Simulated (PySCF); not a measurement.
From one molecule to another.

First species: Cyclobutanol, C4H8O.
SMILES: `OC1CCC1`

Second species: C₆H₉FSSi.
SMILES with atom numbers: `[CH:1]#[C:2][C@:3]([CH3:4])([SiH3:5])[C:6](=[S:7])[CH2:8][F:9]` (hydrogens: H10 on C1; H11, H12, H13 on C4; H14, H15, H16 on Si5; H17, H18 on C8)

Levels: PBE0/pcSseg-1 for dipole moment, HOMO energy, LUMO energy and HOMO–LUMO gap; GFN2-xTB for rotational constant A and rotational constant C. Geometries: GFN2-xTB. Each species is one conformer at its optimised geometry, gas phase, non-relativistic unless stated. Electronic properties by PySCF.

Dipoles, sizes and rotational constants follow the conformer. The torsions of the flexible species, by atom-mapped SMILES:
- `[OH:1][CH:2]1[CH2:3][CH2:4][CH2:5]1`: H–O1–C2–C3 68°
- `[CH:1]#[C:2][C@:3]([CH3:4])([SiH3:5])[C:6](=[S:7])[CH2:8][F:9]`: C2–C3–C6–S7 -151°, C3–C6–C8–F9 36°

```json
{"property": "dipole moment", "column X": "1.54 D", "column Y": "1.26 D"}
{"property": "HOMO energy", "column X": "-7.44 eV", "column Y": "-6.63 eV"}
{"property": "LUMO energy", "column X": "1.38 eV", "column Y": "-2.39 eV"}
{"property": "HOMO–LUMO gap", "column X": "8.82 eV", "column Y": "4.24 eV"}
{"property": "rotational constant A", "column X": "9.966 GHz", "column Y": "1.307 GHz"}
{"property": "rotational constant C", "column X": "3.518 GHz", "column Y": "0.881 GHz"}
```

(1) Which column belongs to which species?

(2) How does each property change from the first species to the second?

Results:

(1) Column X is the first species and column Y the second. The first has 13 atoms and 40 electrons, the second 18 and 84.

(2) dipole moment -0.28 D; HOMO energy +0.81 eV; LUMO energy -3.77 eV; HOMO–LUMO gap -4.58 eV; rotational constant A -8.659 GHz; rotational constant C -2.637 GHz.

On the first: In atomic units the dipole is 0.61 e·bohr (1 au = 2.5417 D).

On the second: The dipole matches unit charges of opposite sign 0.26 Å apart (1 e·Å = 4.8032 D).

Cost: of two timed runs behind this (PBE0/pcSseg-1 NMR shielding; inputs of 13 to 18 atoms), the shorter needed 9.5 s of wall time and the longer 47 s, on one thread of Arm Neoverse V1 (where recorded). Some hosts were shared with other jobs.
